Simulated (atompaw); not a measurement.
**Building the PAW (atompaw) potential for curium (PBE, scalar-relativistic).**

| Quantity | Value |
| --- | --- |
| Element | curium (Cm) |
| Generator | atompaw 4.2.0.5 |
| Type | PAW |
| Functional | PBE |
| Relativity | scalar-relativistic |
| Frozen core | [Xe] 4f14 |
| Valence charge | 28 |
| Reference configuration | 5d10 5f7 6s2 6p6 6d1.5 7s1.5 7p0 |
| Partial waves | 6s (bound); 7s (bound); 6p (bound); 7p (bound, empty); 5d (bound); 6d (bound); 5f (bound); 5f channel at -0.1 Ry |
| Local potential | bessel scheme, radius 1.80 bohr |
| Core correction | smooth core density matched at 2.30 bohr |
| Augmentation charge | sinc compensation charge, radius 2.25 bohr; PAW radius 2.90 bohr; waves and projectors: bloechl |

All-electron outer shells of the reference configuration (PBE, scalar-relativistic, ld1.x):

```json
{"shell": "5s", "level (eV)": "-373.94", "outermost node (bohr)": "0.35", "outermost maximum (bohr)": "0.58"}
{"shell": "5p", "level (eV)": "-247.11", "outermost node (bohr)": "0.38", "outermost maximum (bohr)": "0.65"}
{"shell": "5d", "level (eV)": "-120.65", "outermost node (bohr)": "0.40", "outermost maximum (bohr)": "0.73"}
{"shell": "6s", "level (eV)": "-55.64", "outermost node (bohr)": "0.72", "outermost maximum (bohr)": "1.23"}
{"shell": "6p", "level (eV)": "-25.57", "outermost node (bohr)": "0.82", "outermost maximum (bohr)": "1.49"}
{"shell": "5f", "level (eV)": "-6.40", "outermost node (bohr)": "0.40", "outermost maximum (bohr)": "0.91"}
{"shell": "7s", "level (eV)": "-4.39", "outermost node (bohr)": "1.60", "outermost maximum (bohr)": "3.27"}
{"shell": "6d", "level (eV)": "-1.81", "outermost node (bohr)": "0.98", "outermost maximum (bohr)": "2.28"}
{"shell": "7p", "level (eV)": "-1.08", "outermost node (bohr)": "2.07", "outermost maximum (bohr)": "4.88"}
```

Problem. Does the generator finish with these settings?

Solution. Yes, a potential is produced.

Problem. Estimate the cutoffs (Ry, on a coarse ladder) from which the occupation-weighted sum of valence levels, in a spherical-Bessel basis at the reference potential, stays within 10 and 1 mRy of its value at 400 Ry.

Solution. 40 Ry and 50 Ry.

Problem. Does the potential have ghost states?

Solution. No extra level below or beside the all-electron valence levels (s, p, d, f tested).

Problem. Is the overlap operator S = 1 + Σ q|β⟩⟨β| positive definite (Bessel basis up to 400 Ry)?

Solution. Yes: its lowest eigenvalue is 0.42 (s channel).

Run time: the atompaw run behind this took 23 s of wall time on one thread (processor not recorded).
